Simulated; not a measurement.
System: 2-methylpropane-1-selenol, C4H10Se (charge 0, singlet). SMILES: CC(C)C[SeH]

Atoms: C1, C2, C3, C4, Se5, H6, H7, H8, H9, H10, H11, H12, H13, H14, H15. Bonds: C1-C2, C1-H6, C1-H7, C1-H8, C2-C3, C2-C4, C2-H9, C3-H10, C3-H11, C3-H12, C4-Se5, C4-H13, C4-H14, Se5-H15.

Optimised bond lengths (Å) and angles (degrees) at several levels: HF/def2-TZVP with the program; SVWN5/def2-TZVP with the program; PBE/def2-TZVP with the program; r2SCAN/def2-TZVP with the program; B3LYP-D3(BJ)/def2-TZVP with the program; PBE0/def2-TZVP with the program; wB97X-V/def2-TZVP with the program.

| coordinate | HF/def2-TZVP | SVWN5/def2-TZVP | PBE/def2-TZVP | r2SCAN/def2-TZVP | B3LYP-D3(BJ)/def2-TZVP | PBE0/def2-TZVP | wB97X-V/def2-TZVP |
|---|---|---|---|---|---|---|---|
| C1-C2 | 1.530 | 1.511 | 1.535 | 1.529 | 1.531 | 1.524 | 1.530 |
| C1-H6 | [?] | 1.102 | 1.100 | 1.093 | 1.092 | 1.093 | 1.094 |
| C1-H7 | [?] | 1.105 | 1.102 | 1.095 | 1.093 | 1.094 | 1.096 |
| C2-C3 | [?] | 1.510 | 1.532 | 1.526 | 1.529 | 1.522 | 1.529 |
| C2-C4 | 1.530 | 1.508 | 1.530 | 1.524 | 1.526 | 1.521 | 1.529 |
| C2-H9 | [?] | 1.108 | 1.104 | 1.098 | 1.095 | 1.097 | 1.098 |
| C3-H11 | [?] | 1.104 | 1.100 | 1.093 | 1.091 | 1.093 | 1.094 |
| C4-Se5 | [?] | 1.956 | 1.991 | 1.980 | 1.988 | 1.967 | 1.960 |
| C2-C1-H6 | 110.7 | 111.1 | 110.8 | 110.7 | 110.7 | 110.8 | 110.8 |
| C2-C1-H7 | [?] | 110.4 | 110.9 | 110.7 | 110.8 | 110.9 | 110.7 |
| C2-C1-H8 | 111.4 | 111.8 | 111.6 | 111.6 | 111.5 | 111.6 | 111.4 |
| H6-C1-H7 | 107.7 | 107.5 | 107.6 | 107.7 | 107.7 | 107.6 | 107.8 |
| H6-C1-H8 | 107.9 | 108.0 | 107.9 | 108.0 | 108.0 | 107.9 | 108.0 |

**Question.** Complete the blanks.

**Answer.** 
- C1-H6, HF/def2-TZVP: 1.084
- C1-H7, HF/def2-TZVP: 1.086
- C2-C3, HF/def2-TZVP: 1.528
- C2-H9, HF/def2-TZVP: 1.087
- C3-H11, HF/def2-TZVP: 1.083
- C4-Se5, HF/def2-TZVP: 1.969
- C2-C1-H7, HF/def2-TZVP: 111.1
